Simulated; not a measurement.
Pm V, configuration [Xe] 4f2.75 5f0.25 (fractional occupations, a model configuration).

All-electron calculation, scalar-relativistic Kohn-Sham, r2SCAN, spin-polarised, spherical densities, finite nucleus; open shells are filled with parallel spins first (spin-orbit coupling, left out, can overturn this in heavy ions); meta-GGA in the generalised Kohn-Sham scheme; Fermi nuclear charge, rms radius 4.962 fm. Program: a radial shooting solver on a logarithmic mesh with Libxc functionals.

Energy parts (eV):
total: -272600.28
kinetic: 290757.57
electron-nucleus: -659704.01
Hartree: 102529.86
exchange-correlation: -6183.70

Orbitals (lengths in bohr, moments of r in powers of bohr):
orbital,occ.,eigenvalue (eV),<1/r>,<r^2>
1s up,1,-45143.50,67.41,0.0007320
1s down,1,-45143.49,67.41,0.0007320
2s up,1,-7407.332,15.61,0.01156
2s down,1,-7407.344,15.61,0.01156
2p up,3,-6617.447,14.67,0.009267
2p down,3,-6617.452,14.67,0.009267
3s up,1,-1669.359,5.709,0.07735
3s down,1,-1668.088,5.712,0.07727
3p up,3,-1420.006,5.381,0.07751
3p down,3,-1418.731,5.384,0.07741
3d up,5,-1078.149,5.097,0.06576
3d down,5,-1077.146,5.101,0.06564
4s up,1,-381.6010,2.393,0.3931
4s down,1,-378.3162,2.393,0.3930
4p up,3,-298.8581,2.210,0.4417
4p down,3,-295.5434,2.210,0.4418
4d up,5,-181.4206,1.948,0.5328
4d down,5,-178.0739,1.947,0.5341
4f up,2.75,-54.9310,1.477,0.9065
4f down,0,-51.7897,1.463,0.9397
5s up,1,-89.1362,0.9754,2.070
5s down,1,-87.5854,0.9623,2.114
5p up,3,-66.8832,0.8569,2.620
5p down,3,-65.7177,0.8454,2.671
5d up,0,-37.7499,0.6542,4.433
5d down,0,-36.7334,0.6563,4.362
5f up,0.25,-16.8955,0.3363,15.75
6s up,0,-30.7989,0.4298,10.05
6s down,0,-28.9054,0.4436,9.906
6p up,0,-25.0512,0.3661,13.41

The highest occupied level is 5f up at -16.896 eV. The configuration is held as typed, so some empty levels lie below it. Summed over all electrons, <r^2> = 36.62 bohr^2, which gives a Langevin (diamagnetic) susceptibility term of -29 x 10^-6 cm^3/mol.

The run behind this needed 0.25 s (wall time) on one thread (processor not recorded).
